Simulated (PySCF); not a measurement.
$^{31}$P chemical shifts

Calculated, not measured (PySCF 2.14.0 with density-fitted response routines): coordinates at the GFN2-xTB level, σ from GIAO-PBE0/pcSseg-1. Rapidly exchanging positions averaged, a single conformation, isolated molecule, no relativistic terms.

Shieldings were converted by a linear fit to measured shifts: $^{31}$P: δ = 270.09 − 0.828σ (rms 18.1 ppm, 64 shifts vs H3PO4, solution or neat liquid). A few per cent of atoms miss by over 2 rms, more outside the fitted compound classes.

(1) Give the $^{31}$P shifts of `CCC[P@@](C)(=O)CPC`, `CC[C@@H]1C[P@@H]1=S`, `CC[P@](C)(=O)CP(C)C`.

(2) Order these by $^{31}$P shift, lowest first.
A. CP([SiH3])c1ccco1
B. C/C=P/CSC
C. C[C@@H]1CC[P@@H]1=S
D. Cc1oc([SiH3])cp1

Results:

(1) 
```
                                                         compound                                           environment  δ (ppm)
[CH3:1][CH2:2][CH2:3][P@@:4]([CH3:5])(=[O:6])[CH2:7][PH:8][CH3:9]                       P4: phosphorus bonded to 3 C, O     19.0
[CH3:1][CH2:2][CH2:3][P@@:4]([CH3:5])(=[O:6])[CH2:7][PH:8][CH3:9]                       P8: phosphorus bonded to 2 C, H    -95.2
                                              CC[C@@H]1C[P@@H]1=S  phosphorus bonded to 2 C, S, H, in a 3-membered ring   -105.4
[CH3:1][CH2:2][P@:3]([CH3:4])(=[O:5])[CH2:6][P:7]([CH3:8])[CH3:9]                       P3: phosphorus bonded to 3 C, O     18.3
[CH3:1][CH2:2][P@:3]([CH3:4])(=[O:5])[CH2:6][P:7]([CH3:8])[CH3:9]                          P7: phosphorus bonded to 3 C    -59.3
```

(2) A (-108.8 ppm, phosphorus bonded to 2 C, Si), C (7.8 ppm, phosphorus bonded to 2 C, S, H, in a 4-membered ring), D (102.2 ppm, phosphorus bonded to 2 C, in a 5-membered ring), B (245.2 ppm, phosphorus bonded to 2 C).

Timing: 7 timed runs behind this (PBE0/pcSseg-1 NMR shielding; inputs of 14 to 25 atoms) needed 26 to 74 s of wall time each (median 56 s), on one thread of various Arm Neoverse processors (where recorded). Some hosts were shared with other jobs, which can slow a run.
